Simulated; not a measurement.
Input file for CH3F3Hf (`[CH3][Hf]([F])([F])[F]`):

```yaml
crystal:
  periodic: [false, false, false]
  atoms:
    - {symbol: C, position_ang: [-0.973985, -0.169256, 0.589350]}
    - {symbol: Hf, position_ang: [0.889238, 0.154683, -0.538077]}
    - {symbol: F, position_ang: [2.246587, -0.795047, 0.395500]}
    - {symbol: F, position_ang: [0.582437, -0.540085, -2.281409]}
    - {symbol: F, position_ang: [1.188136, 2.032619, -0.545027]}
    - {symbol: H, position_ang: [-0.886042, 0.199504, 1.617390]}
    - {symbol: H, position_ang: [-1.229027, -1.233666, 0.640232]}
    - {symbol: H, position_ang: [-1.817345, 0.351248, 0.122041]}
basis:
  gaussian: {orbitals: def2-TZVPP}
correlation: {method: ccsd_t}
output: {orbitals: {seedname: orbitals}}
```

```sh
$ dft run in.yaml --threads 2 --pin off --events-out ev --progress --plain --max-ram 22528MiB --backend cuda --devices 0, --max-vram 18GiB
```

The program prints (abridged):

```
Functional definition: HF
1395 factors; integrals over basis functions are off by at most 1.2e-3 eV
mean field evaluation 1: about -10492.8075 eV, gradient 6.0e1 eV
mean field evaluation 2: about -10492.9042 eV, gradient 6.0e1 eV
mean field evaluation 4: about -10499.0918 eV, gradient 3.2e0 eV
mean field evaluation 8: about -10499.1676 eV, gradient 3.5e-1 eV
mean field -10499.16836146 eV, -385.8373206916 hartree, gradient 8.2e-6 eV, S^2 0.000000; 0 other end points of the search recorded, 0 dependent functions left out
4 core orbitals not correlated: weight in the atoms' cores, before any rotation towards them, 1.000 or more for the frozen orbitals, at most 0.000 for the correlated occupied ones
reference -10499.16836146 eV, -385.8373206916 hartree; 20, 20 occupied and 198, 198 virtual orbitals, 1395 factors
second order -34.09952655 eV of doubles, -0.00000000 eV of singles
cycle   1  -33.33534382 eV  change    7.6e-1 eV  update   1.5e-1
cycle   2  -34.08393822 eV  change   -7.5e-1 eV  update   6.0e-2
cycle   3  -34.29136906 eV  change   -2.1e-1 eV  update   2.6e-2
cycle   4  -34.27538997 eV  change    1.6e-2 eV  update   7.1e-3
cycle   5  -34.26435378 eV  change    1.1e-2 eV  update   2.3e-3
cycle   6  -34.26543727 eV  change   -1.1e-3 eV  update   8.1e-4
cycle   7  -34.26556352 eV  change   -1.3e-4 eV  update   2.4e-4
cycle   8  -34.26534542 eV  change    2.2e-4 eV  update   9.8e-5
cycle   9  -34.26536031 eV  change   -1.5e-5 eV  update   3.2e-5
perturbative correction -1.16849538 eV, -0.0429414132 hartree
Total energy: -10534.60221715 eV, -387.1394908703 hartree
```

It took 4.6 s on 2 threads of an AMD EPYC 7R13 on a shared host and a share of an NVIDIA H100 80 GB, with 0.79 GiB of host memory at the peak.

MP2 recovers 96.2 % of the CCSD(T) correlation energy and the triples give 3.3 %; T1 = 0.0158.
